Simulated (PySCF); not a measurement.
Mapped SMILES: `[CH2:1]=[CH:2]/[C:3](=[CH:4]\[CH3:5])[S:6](=[O:7])(=[O:8])[O-:9]`. Each H is labelled by its parent atom. Ha(C1) is cis to C3; Hb(C1) is trans to C3.

Geometry: GFN2-xTB; GIAO absolute shieldings from PySCF 2.14.0 with density-fitted response routines, gas phase, non-relativistic, averaged over equivalent atoms.

At HCTH407/pcSseg-1 (195 basis functions, roughly 120 core-seconds):
```tsv
atoms	σ (ppm)
C3	31.1
C2	58.6
C1	60.1
C4	67.2
C5	168.2
S6	204.3
O7/O8	100.5
O9	101.0
Ha(C1)	24.09
H(C4)	25.18
H(C2)	25.31
Hb(C1)	26.38
H(C5)	30.05
```

Task: What do these become at LC-wPBE/pcSseg-1?

Result: 
```tsv
atoms	σ at LC-wPBE/pcSseg-1	change
C3	30.8	-0.3
C2	56.2	-2.4
C1	53.4	-6.7
C4	63.6	-3.6
C5	176.7	+8.5
S6	192.5	-11.8
O7/O8	124.3	+23.8
O9	126.1	+25.1
Ha(C1)	23.84	-0.25
H(C4)	25.06	-0.12
H(C2)	25.33	+0.02
Hb(C1)	26.11	-0.27
H(C5)	30.26	+0.21
```

The largest change is at O9 (oxygen of an anionic S–O group). Cost: 195 basis functions, about 2.3 core-minutes. The order of the carbon signals changes between the two levels.
